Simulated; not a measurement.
`CO[SiH](N)F` + NH₃ → `CO[SiH](N)N` + H–F  (ligand exchange at the Si–F bond)

Gas-phase electronic energies from the program, PBE0-D4/def2-TZVP geometries. CCSD(T)/CBS is the MP2 limit (def2-TZVPP, def2-QZVPP) plus CCSD(T) − MP2 in def2-TZVPP, frozen cores. This one scheme is used for every species. Functionals use def2-TZVPP. B3LYP here is the variant with VWN-RPA as its local correlation; programs differ in this. One conformer a species, not always the lowest.

Is it downhill or uphill in electronic energy at CCSD(T)/CBS, and by how much? (An estimate is asked.)

The calculation gave: Uphill: ΔE = +89.9 kJ/mol.

What do these levels give: PBE-D4, B3LYP-D4, B3LYP, CCSD/def2-TZVPP, CCSD(T)/def2-TZVPP, HF/def2-QZVPP? (Estimate.)

The calculation gave: PBE-D4 87.0, B3LYP-D4 93.6, B3LYP 101.1, CCSD/def2-TZVPP 92.9, CCSD(T)/def2-TZVPP 90.5, HF/def2-QZVPP 109.6 kJ/mol.

Largest T1 diagnostic among the species: 0.011.

The D4 term adds −7.5 kJ/mol with B3LYP and −4.2 kJ/mol with PBE0; it sums over pairs of atoms, weighted by their polarisabilities, and B3LYP, whose exchange is more repulsive, gets the larger term. In def2-TZVPP, CCSD(T) changes the Hartree–Fock value by −17.4 kJ/mol (the triples alone add −2.4 kJ/mol) and MP2 changes it by −20.1 kJ/mol.

Wall times of runs on species here: MP2/def2-QZVPP single point (2 runs), 16 to 20 s each. They ran on 2 to 4 threads of AMD EPYC 7R13 (where recorded), plus one NVIDIA H100 GPU for one of the runs. Some shared hosts and GPUs; development build.
